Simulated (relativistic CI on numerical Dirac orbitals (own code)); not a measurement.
**Th⁴⁺: N4,5 absorption edge**

Computed with this model: Dirac-Coulomb-Breit CI, KLI orbitals optimised for each configuration, QED by a radiative potential, valence Slater integrals scaled by 0.7, multiplet model of core-to-valence dipole absorption; configurations [Xe] 4f14 5d10 6s2 6p6 → [Kr] 4d9 4f14 5s2 5p6 5d10 5f 6s2 6p6; 300 K; Lorentzian 1.8 eV and Gaussian 0.5 eV FWHM. Energies are those of the free ion, without screening or charge transfer. The branching ratio is the share of the lower-energy edge in the whole absorption, uncertain by about 0.02 where the edges overlap. S is read from ⟨S²⟩ = S(S + 1).

Computed curve for free ion, scaled to 100 at the maximum (points under 2 are left out and the grid is thinned):

```
Energy (eV)  Intensity
     675.75        2.1
     676.25        2.5
     677.00        3.3
     677.50        4.0
     678.00        5.0
     678.50        6.5
     679.25       10.1
     679.75       14.4
     680.25       21.9
     681.00       46.3
     681.50       76.9
     682.00      100.0
     682.50       83.0
     683.25       39.0
     683.75       23.6
     684.25       15.4
     685.00        9.1
     685.50        6.8
     686.00        5.3
     686.50        4.2
     687.25        3.1
     687.75        2.6
     688.25        2.2
     714.25        2.1
     715.00        2.9
     715.50        3.8
     716.00        5.1
     716.75        8.5
     717.25       13.1
     717.75       21.7
     718.25       36.8
     719.00       54.1
     719.50       40.9
     720.00       24.5
     720.75       11.6
     721.25        7.7
     721.75        5.4
     722.25        4.0
     723.00        2.7
     723.50        2.2
```

The ground state has S = 0.00, and the centroid lies at 695.00 eV.
